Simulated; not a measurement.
The numbers below are computed, except where a source is named.
Hs II, configuration [Rn] 5f14 6d5 7s2. Code: a radial shooting solver on a logarithmic mesh with Libxc functionals. Model: Dirac Kohn-Sham, BLYP, spin-unpolarised, spherical densities, finite nucleus; open shells fill j = l - 1/2 first; Fermi nuclear charge, rms radius 5.97 fm (estimated from 0.836 A^(1/3) + 0.57 fm).

Spin-orbit splittings of the eigenvalues, e(l+1/2) - e(l-1/2), with zeta = 2 splitting/(2l+1) and mean radii in bohr:

\begin{tabular}{lrrrrr}
shell & occ. & splitting (eV) & zeta (eV) & <r> j=l-1/2 & <r> j=l+1/2 \\ \hline
2p & 6 & 8834 & 5889 & 0.03386 & 0.04654 \\
3p & 6 & 2118 & 1412 & 0.1056 & 0.1282 \\
3d & 10 & 378.4 & 151.3 & 0.1095 & 0.1158 \\
4p & 6 & 594.2 & 396.1 & 0.2404 & 0.2822 \\
4d & 10 & 99.62 & 39.85 & 0.2742 & 0.2855 \\
4f & 14 & 28.84 & 8.240 & 0.2655 & 0.2708 \\
5p & 6 & 164.8 & 109.9 & 0.4980 & 0.5824 \\
5d & 10 & 23.78 & 9.512 & 0.6225 & 0.6491 \\
5f & 14 & 4.489 & 1.283 & 0.7937 & 0.8144 \\
6p & 6 & 30.49 & 20.33 & 1.113 & 1.362 \\
6d & 5 & 2.083 & 0.8334 & 1.901 & 2.048 \\
\end{tabular}

Cost: the calculation behind this took 0.19 s of wall time on one thread (processor not recorded).
